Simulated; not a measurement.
Final energies of MoF4 in kcal/mol relative to the state "triplet", each level at its own relaxed geometry (unnamed code in def2-TZVP with def2 ECPs; open shells unrestricted; singlets unrestricted at PBE, unrestricted at r2SCAN, unrestricted at B3LYP (VWN5), unrestricted at PBE0). A star marks a level that ends at another structure (bonds, symmetry or shape) than PBE0. These are local relaxations, not a global search.

A dagger marks a broken-symmetry M_S = 0 solution, which mixes the singlet with higher spin states; where it is the zero, the whole column rests on it.

The multiplicity alone is fixed; the levels may sit in different spatial states of the open shells.

The structure taken as zero, at PBE0/def2-TZVP with def2 ECPs:

```xyz
5

Mo     0.0004    -0.0003     0.0000
F      1.5351     0.0060    -1.0272
F     -0.0191     1.4922     1.0873
F     -1.4796     0.0249    -1.1043
F     -0.0369    -1.5229     1.0443
```
Charge 0, spin multiplicity 3.

```json
[
 {"state": "triplet", "ends at PBE0 as": "bonds of the start, tetrahedral (Td)", "PBE": "0.0", "r2SCAN": "0.0", "B3LYP (VWN5)": "0.0", "PBE0": "0.0"},
 {"state": "singlet", "ends at PBE0 as": "bonds of the start, tetrahedral (D2d)", "PBE": "9.1*†", "r2SCAN": "12.7*†", "B3LYP (VWN5)": "9.0†", "PBE0": "9.7†"}
]
```

* singlet, PBE: same bonds, four-coordinate with largest angles of 134° and 134° (Cs); against PBE0: sorted bond angles differing by up to 21°.
* singlet, r2SCAN: same bonds, four-coordinate with largest angles of 154° and 143° (C2v); against PBE0: sorted bond angles differing by up to 41°.

Spin–orbit coupling is left out, which matters for heavy atoms.
singlet at PBE0: With <S²> = 0.99, this M_S = 0 solution mixes singlet and triplet and is not a pure singlet.
